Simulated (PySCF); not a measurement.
Isomers of C4H8O3Si, one GFN2-xTB conformer each. Single-point energies are computed at PBE0/pcSseg-1 (PySCF, gas phase, no added dispersion term), electronic only.

```
                SMILES  GFN2-xTB relative energy (kJ/mol)
O=C1CO[C@H](CO)[SiH2]1                              422.4
       C=CO[SiH]1OCCO1                                0.0
```

Conformers: `[O:1]=[C:2]1[CH2:3][O:4][C@H:5]([CH2:6][OH:7])[SiH2:8]1` with O4–C5–C6–O7 65°, C5–C6–O7–H -53°, O1–C2–C3–O4 -165°, C2–C3–O4–C5 -44°, C3–O4–C5–C6 171°, O4–C5–Si8–C2 -28°; `[CH2:1]=[CH:2][O:3][SiH:4]1[O:5][CH2:6][CH2:7][O:8]1` with C1–C2–O3–Si4 -14°, C2–O3–Si4–O5 -165°, O3–Si4–O5–C6 -126°, Si4–O5–C6–C7 -5°, O5–C6–C7–O8 18°, C6–C7–O8–Si4 -23°.

Question: What does PBE0/pcSseg-1 give for the same structures?

Answer: 
| SMILES | PBE0/pcSseg-1 E (Eh) | PBE0/pcSseg-1 (kJ/mol) | GFN2-xTB (kJ/mol) | point group |
| --- | --- | --- | --- | --- |
| C=CO[SiH]1OCCO1 | -671.87302 | 0.0 | 0.0 | C1 |
| O=C1CO[C@H](CO)[SiH2]1 | -671.76266 | 289.8 | 422.4 | C1 |

Both levels put the same isomer lowest. As drawn, the lower has an Si–O bond and a C=C bond outside aromatic rings, which the higher lacks; the higher has a C=O bond, an O–H bond and an Si–C bond, which the lower lacks.

Question: Which frontier levels, dipoles and rotational constants go with these structures?

Answer: 
```
                SMILES  HOMO (eV, PBE0/pcSseg-1)  LUMO (eV)  dipole (D)      A, B, C (MHz)
       C=CO[SiH]1OCCO1                     -7.26       0.44        1.04  4773, 1101, 967.5
O=C1CO[C@H](CO)[SiH2]1                     -6.74      -1.57        0.67  3770, 1078, 872.8
```

Cost: of two timed runs behind this (PBE0/pcSseg-1 NMR shielding; inputs of 16 atoms), the shorter took 28 s of wall time and the longer 29 s, on one thread of Arm Neoverse V2. The hosts were shared with other jobs.
